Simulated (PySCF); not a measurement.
## How methods differ on the ionisation energy of Cm⁹²⁺

Cm⁹²⁺ [He] 2s2 → Cm⁹³⁺ [He] 2s1 [2s1/2^1, M_J = 1/2], as a difference of total energies. Calculation: PySCF 2.14, in an uncontracted even-tempered set (16 s from 98 bohr⁻², ratio 2.4; 13 p from 130 bohr⁻², ratio 2.4; 5 d from 400 bohr⁻², ratio 2.6; 4 f from 600 bohr⁻², ratio 2.6); the two-component X2C-1e Hamiltonian. Correlated levels: nothing frozen; the 20 highest virtual spinors dropped. "Screened" scales the spin-orbit matrix elements by Boettger's factors to mimic the two-electron term; Breit and QED terms are absent.

| method | ionisation energy (eV) |
| --- | --- |
| GMP2 (spin-free) | 36072.4 |
| GHF (screened spin-orbit) | 36068.8 |
| GMP2 (screened spin-orbit) | 36075.7 |

**Question.** How much does correlation contribute at GMP2 (screened spin-orbit)?

**Answer.** 36075.7 − (36068.8) = 6.9 eV, measured against GHF (screened spin-orbit).

For this ion Breit and QED terms and the two-electron picture change, all absent here, outweigh the correlation shift from GHF to GMP2.

For comparison: 36000 ± 400 eV (theoretical estimate listed by NIST; NIST Atomic Spectra Database, ionization energies).
